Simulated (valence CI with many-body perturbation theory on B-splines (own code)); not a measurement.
# No²¹⁺: key properties

Calculated by relativistic CI+MBPT: three valence electrons over a frozen Dirac-Fock core [Xe] 4f14 5d10, radial functions for each j: 7 s, 7 p, 7 d, 7 f, 4 g, 2 h, with the one-electron correlation potential Σ1, the two-electron term Σ2, the three-electron term Σ3, Breit, model QED; selected CI, second order for the rest, scaled by the run's own slope (own B-spline code, finite nucleus).

No measured levels were compared; by estimate terms of the open shell hold to a few per cent of their energy, and close levels can change places; configurations with another count of f electrons can be misplaced by thousands of cm⁻¹. Excitations out of the core, of the other parity, are not computed and may begin above about 123 eV (a cautious bound); beyond it only levels of the ground parity were kept, without lifetimes.

Levels are named by their leading jj configuration (3d3/2^4 stands for four electrons in 3d with j = 3/2), which in mixed levels can hold well under half, so a name can repeat and another be missing.

Rates and lifetimes use the calculated energies. Strong lines usually hold to 10 to 20 %, long lifetimes can be off by a factor of two.

Task: What is the ground level?

Result: (5f5/2 6s^2) J=5/2, composition 99 % 5f.6s2 2F°, g = 0.855.

Task: Where does the other parity begin?

Result: At (5f5/2^2 6s) J=7/2, 107970 cm⁻¹.

Task: Name the longest-lived excited levels whose lifetime is computed, and their main decay.

Result: (5f5/2^2 6s) J=1/2 at 154710 cm⁻¹ lives 299 ms, mostly by M1 to (5f5/2^2 6s) J=3/2; (5f5/2 5f7/2 6s) J=11/2 at 169410 cm⁻¹ lives 12.3 ms, mostly by M1 to (5f5/2 5f7/2 6s) J=9/2; (5f5/2 5f7/2 6s) J=13/2 at 157760 cm⁻¹ lives 7.37 ms, mostly by M1 to (5f5/2 5f7/2 6s) J=11/2.

Task: How well does LS coupling describe the low levels?

Result: Among the lowest 20 levels the leading LS term, summed over configurations, holds 68 % on average. For single configurations the figures are 68 % in LS and 91 % in jj coupling. Terms mix most in the J = 3/2 level at 175440 cm⁻¹, where the leading one holds 33 %.

Task: Among levels below 989300 cm⁻¹, which E1 lines absorb most strongly from the ground level?

Result: to (5f5/2 6s 6p3/2) J=7/2 at 16.05 nm, f = 0.724; to (5f5/2 6s 6p3/2) J=5/2 at 16.39 nm, f = 0.416; to (5f5/2 6s 6p3/2) J=3/2 at 16.01 nm, f = 0.271.

Timing: the run behind this took 2.7 min on one thread of Intel Xeon at 2.3 GHz. The host was shared with other jobs.
